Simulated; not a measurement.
Values are calculated unless marked as measured or tabulated.
Problem. Species: Mc0.25+. Configuration: [Rn] 5f14 6d10 7s2 7p(1/2: 2, 3/2: 0.75) (fractional occupations, a model configuration). Code: a radial shooting solver on a logarithmic mesh with Libxc functionals. Model: Dirac Kohn-Sham, BLYP, spin-unpolarised, spherical densities, finite nucleus; Fermi nuclear charge, rms radius 6.1 fm (estimated from 0.836 A^(1/3) + 0.57 fm).

Spin-orbit splittings of the eigenvalues, e(l+1/2) - e(l-1/2), with zeta = 2 splitting/(2l+1) and mean radii in bohr:

| shell | occ. | splitting (eV) | zeta (eV) | <r> j=l-1/2 | <r> j=l+1/2 |
|---|---|---|---|---|---|
| 2p | 6 | 12650 | 8434 | 0.02927 | 0.04324 |
| 3p | 6 | 3073 | 2049 | 0.09356 | 0.1185 |
| 3d | 10 | ? | ? | 0.1008 | 0.1074 |
| 4p | 6 | 883.3 | 588.9 | 0.2133 | 0.2584 |
| 4d | 10 | 138.2 | 55.27 | 0.2494 | 0.2611 |
| 4f | 14 | 41.01 | 11.72 | 0.2401 | 0.2455 |
| 5p | 6 | 258.0 | 172.0 | 0.4352 | 0.5223 |
| 5d | 10 | 35.78 | 14.31 | 0.5488 | 0.5740 |
| 5f | 14 | 7.938 | 2.268 | 0.6503 | 0.6656 |
| 6p | 6 | 57.47 | 38.31 | 0.9146 | 1.137 |
| 6d | 10 | 4.892 | 1.957 | 1.425 | 1.531 |
| 7p | 2.75 | 4.896 | 3.264 | 2.550 | 3.701 |

Estimate the 3d splitting.

Solution. 505.9 eV (zeta = 202.4 eV).

Cost: the run behind this took 0.28 s on one thread (processor not recorded).
